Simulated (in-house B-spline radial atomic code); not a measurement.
# Rf II (Rf+): [Rn] 5f14 6d1 7s2

Level of theory: Dirac-Kohn-Sham wB97X, spherical fractional occupations, exact exchange averaged over the configuration, Fermi nucleus of rms radius 5.95324 fm; calculated with an all-electron radial atomic-structure program (B-spline basis).

Screening seen three ways: the hydrogenic charge with the same mean radius, Z_r = [3n² - l(l+1)]/(2<r>), the one with the same energy, Z_e = n√(-2ε), and Slater's rules. Values are occupation-weighted means over j. An effective charge above Z reflects the relativistic contraction of the inner shells.

```csv
shell,electrons,ε (eV),<r> (bohr),Z_r,Z_e,Slater
1s,2,-157290,0.01125,133.37,107.52,103.70
2s,2,-30902,0.04625,129.73,95.32,99.85
2p,6,-25183,0.04463,112.02,86.04,99.85
3s,2,-8118.9,0.1214,111.21,73.28,92.75
3p,6,-6541.8,0.1273,98.20,65.78,92.75
3d,10,-5099.8,0.1187,88.45,58.08,82.85
4s,2,-2228.5,0.2612,91.87,51.19,76.25
4p,6,-1706.1,0.2842,80.93,44.79,76.25
4d,10,-1174.9,0.2969,70.72,37.17,64.85
4f,14,-702,0.2855,63.05,28.73,53.45
5s,2,-539.59,0.5267,71.20,31.49,46.35
5p,6,-367.05,0.5952,61.32,25.97,46.35
5d,10,-184.86,0.6908,49.94,18.43,32.85
6s,2,-91.135,1.146,47.10,15.53,14.35
6p,6,-48.773,1.443,36.73,11.36,14.35
5f,14,-30.691,0.9403,33.50,7.51,21.45
7s,2,-15.254,3.047,24.12,7.41,4.00
6d,1,-12.861,2.44,20.91,5.83,4.00
```

The least bound orbital is 6d5/2 at -12.49 eV, while the most diffuse is 7s1/2 (<r> = 3.047 bohr against 2.502 bohr): energy order and size order differ.

Spin-orbit splittings of the orbital energies (j = l + 1/2 above j = l - 1/2 when positive): 2p 7192 eV, 3p 1711 eV, 3d 317.6 eV, 4p 473.6 eV, 4d 82.03 eV, 4f 23.27 eV, 5p 126.6 eV, 5d 18.58 eV, 6p 21.12 eV, 5f 3.038 eV, 6d 0.9368 eV.

For the 1s electron the small component carries 17.1 % of the norm, the zero-frequency Breit interaction raises the level by 794.5 eV, self-energy by 590.8 eV, and vacuum polarisation lowers it by 180 eV.

The calculation behind this took 25 s of wall time on one thread (processor not recorded).
